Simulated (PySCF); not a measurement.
The same groups moved round the core (n-butane trifluoromethyl+silyl). Isolated molecules, 0 K electronic values unless said otherwise. One relaxed conformer stands for each flexible species; it need not be the lowest. Strings in code marks are SMILES.

The S1 excitation (TDA) from two functionals at the same geometries (B3LYP-D3(BJ)/def2-SVP), both in PySCF: PBE-D3(BJ)/def2-TZVP and M06-2X/def2-TZVP. Excitations are Tamm–Dancoff values on a coarser integration grid. The basis has no diffuse functions, so Rydberg states are missing or too high.

```
species                                                                     M06-2X/def2-TZVP (eV)
--------------------------------------------------------------------------  ---------------------
`C[C@@H](CC[SiH3])C(F)(F)F` (C–C–C–C torsion -64°, C–C–C–Si torsion -177°)                   8.32
`CC[C@@H](C[SiH3])C(F)(F)F` (C–C–C–C torsion 173°, C–C–C–Si torsion -63°)                    8.67
`CCC[C@@H]([SiH3])C(F)(F)F` (C–C–C–C torsion 176°, C–C–C–Si torsion 59°)                     8.69
`C(CCC[SiH3])C(F)(F)F`                                                                       8.25
```

Problem. What does PBE-D3(BJ)/def2-TZVP give for each?

Solution. 
- `C[C@@H](CC[SiH3])C(F)(F)F` (C–C–C–C torsion -64°, C–C–C–Si torsion -177°): 7.39
- `CC[C@@H](C[SiH3])C(F)(F)F` (C–C–C–C torsion 173°, C–C–C–Si torsion -63°): 7.57
- `CCC[C@@H]([SiH3])C(F)(F)F` (C–C–C–C torsion 176°, C–C–C–Si torsion 59°): 7.62
- `C(CCC[SiH3])C(F)(F)F`: 7.34
Over these rows, drawn at random from the members with no instability flagged (it was tested for open shells, ions and some series alone), PBE minus M06-2X: mean -1.00 eV, from -1.10 eV to -0.91 eV.
